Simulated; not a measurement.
Reactions of `C[SiH](Cl)[SnH3]`.

Calculated with an electronic-structure code (gas phase, PBE0-D4/def2-TZVP geometries, no zero-point term in ΔE). CBS: MP2 limit from def2 TZ/QZ plus the TZ coupled-cluster correction, frozen cores. This one scheme is used for every species. def2 core potentials past Kr. For I, Sn outer-core shells are correlated without core-valence functions, which leaves a few kJ/mol of doubt a bond. One conformer a species, not always the lowest.

Question: Order these by ΔE at CCSD(T)/CBS, lowest first. (Best estimate.)
A. `C[SiH](Cl)[SnH3]` + `[F][Al]([Cl])[Cl]` → `C[SiH](Cl)[Al]([F])[Cl]` + `[Cl][SnH3]`
B. `C[SiH](Cl)[SnH3]` + `NCF` → `FC[NH][SnH3]` + `C[SiH2]Cl`
C. `C[SiH](Cl)[SnH3]` + `Ic1ccccc1` → `[SnH3][c]1ccccc1` + `C[SiH](Cl)I`
D. `C[SiH](Cl)[SnH3]` + `[SiH3]S` → `[SiH3][S][SnH3]` + `C[SiH2]Cl`
E. `C[SiH](Cl)[SnH3]` + H₂ → `Cl[SiH2][SnH3]` + CH₄
F. `C[SiH](Cl)[SnH3]` → `[CH3][SnH2][SiH2]Cl`
G. `C[SiH](Cl)[SnH3]` + `[F][Sn][SH]` → `C[S][Sn][F]` + `Cl[SiH2][SnH3]`
H. `C[SiH](Cl)[SnH3]` + `FC[NH][AlH2]` → `FC[NH][SnH3]` + `C[SiH]([AlH2])Cl`

Answer: C (-89.9 kJ/mol), D (-46.8 kJ/mol), E (-17.5 kJ/mol), F (+19.0 kJ/mol), B (+29.9 kJ/mol), G (+62.7 kJ/mol), A (+85.9 kJ/mol), H (+130.6 kJ/mol).

Largest T1 diagnostic: 0.016, for `[F][Sn][SH]`.

Wall times of runs on species here: PBE0-D4/def2-TZVP vibrational analysis (18 runs), 0.15 s to 4 min each. They ran on 2 to 4 threads of various AMD EPYC, Arm Neoverse and Intel Xeon processors (where recorded), plus one NVIDIA H100 GPU for 2 of the runs. Some shared hosts and GPUs; development build.
